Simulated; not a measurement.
Reactions of H9NSi2Sn, SMILES `N[SiH]([SiH3])[SnH3]`.

Computed with an electronic-structure code on PBE0-D4/def2-TZVP structures; ΔE is electronic, products minus reactants. CCSD(T)/CBS adds triple-zeta CCSD(T) − MP2 to the extrapolated MP2 energy (def2 sets, frozen cores). This one scheme is used for every species. DFT in def2-TZVPP. Elements past krypton have def2 core potentials. For Br, Sn outer-core shells are correlated without core-valence functions, which leaves a few kJ/mol of doubt a bond. Scalar relativity is left out up to krypton. Each species was taken in one conformer, which may not be the lowest.

| reaction | CCSD(T)/CBS(def2) (kJ/mol) |
| --- | --- |
| `N[SiH]([SiH3])[SnH3]` + `Brc1ccccc1` → `[SnH3][c]1ccccc1` + `N[SiH]([SiH3])Br` | -118 |
| `N[SiH]([SiH3])[SnH3]` + `CBN` → `CBN[SiH3]` + `N[SiH2][SnH3]` | ? |
| `N[SiH]([SiH3])[SnH3]` + `CSS` → `CS[S][SnH3]` + `N[SiH2][SiH3]` | -36 |
| `N[SiH]([SiH3])[SnH3]` + `N=C(O)F` → `O/C(F)=N/[SiH3]` + `N[SiH2][SnH3]` | -46 |

(1) Fill in the missing values. (Best estimate.)

Largest T1 diagnostic: 0.013, for `O/C(F)=N/[SiH3]`.

Answers

(1) Computed: `N[SiH]([SiH3])[SnH3]` + `CBN` → `CBN[SiH3]` + `N[SiH2][SnH3]`: -34.4 kJ/mol.

Wall times of runs on species here: PBE0-D4/def2-TZVP vibrational analysis (11 runs), 36 s to 3.2 min each. They ran on 2 to 4 threads of various AMD EPYC, Arm Neoverse and Intel Xeon processors (where recorded), plus one NVIDIA H100 GPU for 2 of the runs. Some shared hosts and GPUs; development build.
